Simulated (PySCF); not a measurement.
# From a computed spectrum to the compound

A species of 13 atoms with charge 0 has these harmonic modes (B3LYP, small Gaussian bases with core potentials, PySCF 2.14.0):

```
cm⁻¹  km/mol  symmetry
  42     0.1         e
  42     0.1         e
  52     0.0        a1
  63     3.5        a2
  68     0.3         e
  68     0.3         e
 232    11.8        a2
 258    19.5         e
 258    19.5         e
 267     7.8        a2
 289     7.3         e
 289     7.3         e
 306     0.0        a1
 330   107.4         e
 330   107.4         e
 828   108.5         e
 828   108.5         e
 843     0.0        a1
1075     0.0        a2
1075     0.1         e
1075     0.1         e
1338    15.1         e
1338    15.1         e
1339   151.6        a2
1409   239.5         e
1409   239.5         e
1416     0.0        a1
1612    79.8         e
1612    79.8         e
1629   872.2        a2
3056   100.2         e
3056   100.2         e
3058     0.0        a1
```

Problem. Which species is it, and in which structure?

Solution. Lu(HCOO)3 (singlet in the valence; each metal's 4f electrons, 14 of them, lie in its core potential, out of spins and levels):
```xyz
13

Lu    0.0000    0.0000    0.0000
O     1.9979    0.4288    1.0149
O     1.9979   -0.4288   -1.0149
C     2.6227    0.0000    0.0000
H     3.7322    0.0000    0.0000
O    -1.3703    1.5158    1.0149
O    -0.6276    1.9446   -1.0149
C    -1.3113    2.2713    0.0000
H    -1.8661    3.2322    0.0000
O    -0.6276   -1.9446    1.0149
O    -1.3703   -1.5158   -1.0149
C    -1.3113   -2.2713    0.0000
H    -1.8661   -3.2322    0.0000
```
Ideal gas at 298.15 K and 1 bar: S = 469.3 J/(mol K), Cp = 161.7 J/(mol K), H − H(0 K) = 34.2 kJ/mol (rigid rotor, harmonic modes, spin degeneracy alone, that of the 4f electrons in the core included; the modes under 60 cm⁻¹ make these uncertain). An lcecp potential fixes the number of 4f electrons, so in runs with it no electron can move into or out of that shell.
 The answer isn't unique; the calculation gave this one.

The PySCF run behind this (13 atoms in its input) took 2.4 min on 4 threads of Arm Neoverse V1. The host was shared with other jobs.
